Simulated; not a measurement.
Reactions of `[OH][Ga]([SH])[SH]`.

Gas-phase electronic energies from the program, PBE0-D4/def2-TZVP geometries. CCSD(T)/CBS adds triple-zeta CCSD(T) − MP2 to the extrapolated MP2 energy (def2 sets, frozen cores). This one scheme is used for every species. For Br, Ga outer-core shells are correlated without core-valence functions, which leaves a few kJ/mol of doubt a bond. Scalar relativity is left out up to krypton. One conformer a species, not always the lowest.

(1) Order these by ΔE at CCSD(T)/CBS, lowest first. (Estimate.)
A. `[OH][Ga]([SH])[SH]` + H₂S → `[SH][Ga]([SH])[SH]` + H₂O
B. `[OH][Ga]([SH])[SH]` + HBr → `[SH][Ga]([SH])[Br]` + H₂O
C. `[OH][Ga]([SH])[SH]` + H₂ → `[OH][GaH][SH]` + H₂S
D. `[OH][Ga]([SH])[SH]` + CH₃OH → `C[O][Ga]([OH])[SH]` + H₂S
E. `[OH][Ga]([SH])[SH]` + dimethylamine → `C[N](C)[Ga]([OH])[SH]` + H₂S
F. `[OH][Ga]([SH])[SH]` + HCl → `[OH][Ga]([SH])[Cl]` + H₂S
G. `[OH][Ga]([SH])[SH]` + NH₃ → `[NH2][Ga]([SH])[SH]` + H₂O

Largest T1 diagnostic: 0.014, for `[OH][GaH][SH]`.

Results:

(1) B (-0.81 eV), A (-0.38 eV), F (-0.29 eV), G (+0.16 eV), D (+0.35 eV), E (+0.50 eV), C (+0.70 eV).

Wall-clock times of runs on species here: PBE0-D4/def2-TZVP vibrational analysis (12 runs), 0.15 s to 2.8 min each. They ran on 2 to 4 threads of AMD EPYC 7R13 (where recorded). Some shared hosts; development build.
